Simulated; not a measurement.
One change: `BOC(C)C` becomes `BCC(C)C`.

PBE0-D4/def2-TZVP geometries, multiplicity 1. Each molecule was computed in one conformer, which needn't be the lowest.

```json
{"property": "LUMO energy (PBE0/def2-TZVPP) / eV", "`BOC(C)C`": "-0.28"}
{"property": "LUMO energy (PBE/def2-TZVPP) / eV", "`BOC(C)C`": "-1.27"}
{"property": "HOMO–LUMO gap (PBE0/def2-TZVPP) / eV", "`BOC(C)C`": "8.19"}
{"property": "HOMO energy (B3LYP/def2-TZVPP) / eV", "`BOC(C)C`": "-8.28"}
{"property": "HOMO energy (PBE/def2-TZVPP) / eV", "`BOC(C)C`": "-7.00"}
{"property": "size of the dipole moment (ωB97M-V/def2-TZVPP) / D", "`BOC(C)C`": "1.83"}
```

Task: Give the same properties after the change, and the shifts. (Estimate.)

Result: The calculation gave: 
```csv
property,`BCC(C)C`,shift
LUMO energy (PBE0/def2-TZVPP) / eV,-1.21,-0.93
LUMO energy (PBE/def2-TZVPP) / eV,-2.25,-0.98
HOMO–LUMO gap (PBE0/def2-TZVPP) / eV,7.45,-0.74
HOMO energy (B3LYP/def2-TZVPP) / eV,-8.46,-0.18
HOMO energy (PBE/def2-TZVPP) / eV,-7.31,-0.31
size of the dipole moment (ωB97M-V/def2-TZVPP) / D,0.66,-1.17
```

With PBE0 the HOMO falls by 0.19 eV and the LUMO falls by 0.93 eV, so the gap narrows by about 0.74 eV. PBE moves the HOMO by -0.31 eV and ωB97M-V by -0.11 eV. The zero-point energy changes by 55.2 kJ/mol with +6 modes. Dipoles are sizes alone; their direction can turn.

B3LYP here is the variant with VWN-RPA as its local correlation; programs differ in this.

Positive LUMOs are unbound, so they and the gaps depend on the basis.

Wall times of runs on species here (14 to 16 atoms): PBE0-D4/def2-TZVPP single point (2 runs), 2.9 to 3.7 s each; B97M-V/def2-TZVPP single point (2 runs), 8.5 to 12 s each; wB97M-V/def2-TZVPP single point (2 runs), 11 to 16 s each; PBE0-D4/def2-TZVP relaxation (2 runs), 18 to 39 s each; PBE0-D4/def2-TZVP vibrational analysis (2 runs), 2.8 to 4.3 min each. They ran on 4 threads of Arm Neoverse V1 (where recorded). Some hosts were shared with other jobs. The program was a development build.
